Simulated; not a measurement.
Reactions of CH4BrNOSi (`C=N[SiH](O)Br`).

Computed with an electronic-structure code on PBE0-D4/def2-TZVP structures; ΔE is electronic, products minus reactants. CBS: MP2 limit from def2 TZ/QZ plus the TZ coupled-cluster correction, frozen cores. This one scheme is used for every species, atoms too. Functionals use def2-TZVPP. No spin–orbit coupling; open shells (•) take unrestricted orbitals. Spin–orbit coupling would lower the free atoms: a little for C, O, Si; clearly for Br. For Br outer-core shells are correlated without core-valence functions, so the limit isn't a true one: a few kJ/mol of doubt a bond, and 10 to 20 or more in all where bonds break to atoms. Scalar relativity is left out up to krypton. One conformer a species, not always the lowest.

| reaction | CCSD(T)/CBS(def2) (kJ/mol) |
| --- | --- |
| `C=N[SiH](O)Br` → `C=N` + `O[Si]Br` | 183 |
| `C=N[SiH](O)Br` → Br• + C• + 4 H• + N• + O• + Si• | 3380 |
| `C=N[SiH](O)Br` → `C=NO` + `[SiH]Br` | 516 |
| `C=N[SiH](O)Br` + NH₃ → `N[SiH](O)Br` + `C=N` | ? |

Fill in the missing values. (Estimate.)

Computed: `C=N[SiH](O)Br` + NH₃ → `N[SiH](O)Br` + `C=N`: -17.8 kJ/mol.

Largest T1 diagnostic: 0.014, for `C=NO`.

Wall-clock times of runs on species here (3 to 9 atoms): PBE0-D4/def2-TZVPP single point (7 runs), 0.46 to 9.6 s each; PBE0-D4/def2-TZVP vibrational analysis (6 runs), 7.5 s to 2.8 min each. They ran on 2 to 4 threads of various AMD EPYC, Arm Neoverse and Intel Xeon processors (where recorded). Some hosts were shared, so the times are rough. The program was a development build.
